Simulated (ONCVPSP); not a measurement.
**Pseudopotentials across the periodic table**

Generated with ld1.x 7.5 (TM, RRKJ, ultrasoft, PAW), atompaw 4.2 or ONCVPSP 4.0.1. The cutoff is in Ry: for ld1.x and atompaw files where the sum of valence levels is converged to 10 mRy in a Bessel basis, for ONCV files where the hardest occupied wave has 1 mHa per electron of residual kinetic energy. The error is the largest all-electron minus pseudo excitation energy over each file’s own four to seven test configurations (ionisations up to +4, promotions, holes and added fractions of an electron), all of which were solved. The labels leave out finer settings (local radius, basis sizes, second energies), which also bear on the numbers. Spin-polarised tests are not counted. The rows are a selection from randomly drawn settings: files with unsolved tests, undetermined cutoffs or missed reference levels are left out.

A true bound ghost makes a file unfit for plane-wave use even where its test errors are small: the radial tests pick states by their node count and pass the ghost by.

```tsv
element	potential	cutoff (Ry)	largest error (meV)	bound ghosts
Tc	ONCV, PBE, scalar-relativistic, rc 1.45/1.25/2.20 (spd), local smoothed, core correction yes, reference 4s2 4p6 4d6 5s1, qcut 7.9/5.9/8, projectors 2/2/2	200	-69	none
Te	ONCV, PBEsol, scalar-relativistic, rc 1.85/1.70/1.35 (spd), local smoothed, core correction yes, reference 4d10 5s2 5p4, qcut 3.4/5.7/10.4, projectors 1/2/2	87	-343	s, p
I	ONCV, LDA (Perdew-Wang 92), scalar-relativistic, rc 1.50/2.20/1.45 (spd), local smoothed, core correction yes, reference 4d10 5s2 5p5, qcut 4.7/3.5/8.5, projectors 1/3/2	89	+8.7	s, p
Hf	ONCV, PBE, scalar-relativistic, rc 1.85/1.35/2.55/0.65 (spdf), local smoothed, core correction no, reference 4f13 5s2 5p6 5d3 6s2, qcut 7.9/6.3/6.9/28.8, projectors 3/2/2/2	643	-354	s, p, d
Os	ONCV, PBEsol, scalar-relativistic, rc 2.30/2.00/2.00 (spd), local smoothed, core correction yes, reference 5p6 5d6 6s1.5 6p0.5, qcut 2.2/5.8/8.4, projectors 2/3/2	36	-255	s
Fr	ONCV, PBE, fully relativistic, rc 2.40/3.05/2.70/2.35 (spdf), local smoothed, core correction no, reference 6s2 6p6 7s1, qcut 4/4.9/4.1/5.2, projectors 2/3/2/1	13	-52	none
Th	ONCV, LDA (Perdew-Wang 92), scalar-relativistic, rc 2.60/2.05/4.00/4.25 (spdf), local smoothed, core correction no, reference 6s2 6p6 6d2 7s2, qcut 4.2/4.5/4/3, projectors 3/2/1/2	28	-12	none
```

Fill in the row for Ti: ONCV, BLYP, fully relativistic, rc 2.50/2.70/1.50 (spd), local smoothed, core correction yes, reference 3d2 4s1.5, qcut 2.1/3.7/9.1, projectors 2/2/2.

cutoff 73 Ry, largest error -21 meV, bound ghosts: p3/2, p1/2.

Run times: 8 timed runs behind this took 3 to 7.8 s of wall time each (median 4.8 s), on one thread (processor not recorded).
